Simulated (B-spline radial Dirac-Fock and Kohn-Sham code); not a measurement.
# Auger decay of the M5 hole in Bh⁵⁺

System: Bh⁵⁺, configuration [Rn] 5f14 6d2 (predicted ground configuration).

These are calculated numbers from a B-spline atomic structure program; the model is independent-particle rates on relativistic LDA orbitals of the hole state (multipoles up to L = 3, Coulomb Auger matrix elements, transition energies from Dirac-Fock). Kinetic energies are configuration averages from the vacuum level; the two-hole energies are estimated from single-hole states.

```tsv
transition	kinetic energy (eV)	width (meV)	share (%)
M5-N1N5	1491.7	151	2.9
M5-N2N5	1719.6	148	2.9
M5-N3N5	2288.8	197	3.8
M5-N4N5	2639.5	290	5.6
M5-N5N5	2736.2	313	6.1
M5-N4N7	3133.5	180	3.5
M5-N5N6	3202.8	287	5.6
M5-N5N7	3232.7	465	9.0
M5-N6N7	3695.8	859	16.6
M5-N7N7	3724.3	581	11.2
```

The listed channels hold 67 % of the non-radiative rate. Summed by principal shells, of 5.17 eV in all: MNN 74.1 %, MNO 23.0 %, MOO 1.8 %, MNP 1.0 %.
